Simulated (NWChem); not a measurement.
```
          SMILES           formula  geometry optimised at
-  -------------  ----------------  ---------------------
A            CCF             C2H5F          PBE0/def2-SVP
B  [NH2][Pb][Cl]  PbNH2Cl, singlet          PBE0/def2-SVP
C  [NH2][Sn][Cl]  SnNH2Cl, singlet          PBE0/def2-SVP
D  [NH2][Ge][Cl]  GeNH2Cl, singlet          PBE0/def2-SVP
```

Task: Rank by static isotropic polarisability, lowest first, as NWChem gives it at B3LYP/def2-SVPD; def2 core potentials past Kr. Flexible species stand in one conformer each, which need not be the lowest.

Result: A (29.1 bohr³), D (56.9 bohr³), C (66.8 bohr³), B (69.1 bohr³)
